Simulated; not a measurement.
Values are calculated unless marked as measured or tabulated.
Question: Level of theory: scalar-relativistic Kohn-Sham, r2SCAN, spin-polarised, spherical densities, finite nucleus; open shells are filled with parallel spins first (spin-orbit coupling, left out, can overturn this in heavy ions); meta-GGA in the generalised Kohn-Sham scheme; Fermi nuclear charge, rms radius of each element as measured or else 0.836 A^(1/3) + 0.57 fm (a radial shooting solver on a logarithmic mesh with Libxc functionals). Each species is in its NIST ground configuration. Rank Ac, Rn, Pb, Po, Pa, Bi, U, Ra, Tl, At, Fr, Th by mean radius of the outermost orbital (bohr), largest first.

Answer: Fr 5.49, Ra 4.82, Ac 4.50, Pa 4.36, U 4.31, Th 4.30, Tl 3.72, Pb 3.28, Bi 2.98, Po 2.85, At 2.63, Rn 2.47.

Time and hardware: 24 timed runs behind this needed 0.24 to 0.46 s of wall time each (median 0.28 s), on one thread (processor not recorded).
